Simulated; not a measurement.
Neutral dubnium, configuration [Rn] 5f14 6d3 7s2 (the NIST ground configuration).

Calculated with a radial shooting solver on a logarithmic mesh with Libxc functionals: Dirac Kohn-Sham, RPBE, spin-unpolarised, spherical densities, finite nucleus; open shells fill j = l - 1/2 first; Fermi nuclear charge, rms radius 5.96 fm (estimated from 0.836 A^(1/3) + 0.57 fm).

Energy parts (hartree):
total: -39720.2900
kinetic: 53126.3133
electron-nucleus: -106709.0251
Hartree: 14480.6759
exchange-correlation: -618.2540

Orbitals (lengths in bohr, moments of r in powers of bohr; <r^-3> diverges for s and p1/2; r(90%) holds 90 % of the orbital's charge):
orbital	occ.	eigenvalue (hartree)	<r^-3>	r(90%)	small-component weight
1s1/2	2	-5919.531	-	0.0208	1.75e-01
2s1/2	2	-1166.270	-	0.0729	4.24e-02
2p1/2	2	-1132.363	-	0.0621	4.28e-02
2p3/2	4	-854.1329	57770	0.0784	3.38e-02
3s1/2	2	-306.3722	-	0.177	1.48e-02
3p1/2	2	-290.2355	-	0.169	1.49e-02
3p3/2	4	-223.9659	15210	0.199	1.22e-02
3d3/2	4	-198.6988	2743	0.177	1.21e-02
3d5/2	6	-186.5017	1929	0.185	1.15e-02
4s1/2	2	-83.95350	-	0.368	5.65e-03
4p1/2	2	-76.26601	-	0.367	5.57e-03
4p3/2	4	-57.88808	4316	0.423	4.54e-03
4d3/2	4	-45.84700	751.3	0.423	4.32e-03
4d5/2	6	-42.68995	511.0	0.438	4.09e-03
4f5/2	6	-26.83319	135.6	0.425	3.74e-03
4f7/2	8	-25.93163	124.3	0.433	3.65e-03
5s1/2	2	-20.07072	-	0.727	2.04e-03
5p1/2	2	-16.78220	-	0.750	1.93e-03
5p3/2	4	-11.82023	1157	0.868	1.53e-03
5d3/2	4	-7.02161	176.3	0.955	1.29e-03
5d5/2	6	-6.29847	117.2	0.995	1.21e-03
5f5/2	6	-0.88482	19.27	1.38	7.45e-04
5f7/2	8	-0.76257	17.14	1.43	7.09e-04
6s1/2	2	-3.02286	-	1.58	5.21e-04
6p1/2	2	-1.97942	-	1.76	4.31e-04
6p3/2	4	-1.15141	175.9	2.17	2.86e-04
6d3/2	3	-0.11589	10.47	3.98	1.05e-04
6d5/2	0	-0.07673	5.858	4.58	8.35e-05
7s1/2	2	-0.22191	-	4.70	5.82e-05
7p1/2	0	-0.07222	-	6.84	2.80e-05
7p3/2	0	-0.03382	7.177	9.09	1.46e-05

The highest occupied level is 6d3/2 at -3.153 eV. Summed over all electrons, <r^2> = 86.73 bohr^2, which gives a Langevin (diamagnetic) susceptibility term of -68.7 x 10^-6 cm^3/mol. For comparison, the ionisation energy in NIST's Atomic Spectra Database is 6.8 eV (theoretical). In exact Kohn-Sham theory the highest level is minus the ionisation energy, but local and semilocal functionals leave it too shallow, through self-interaction and a potential that decays too fast; potentials with the right tail come closer. The density falls to 0.001 e/bohr^3 at r = 4.88 bohr. The electron density at the nucleus is 1.88e+07 e/bohr^3.

Beside tabulated values, note that spin-unpolarised runs miss the spin-polarisation part of the exchange energy of open shells.

Run time: the calculation behind this took 0.32 s (wall time) on one thread (processor not recorded).
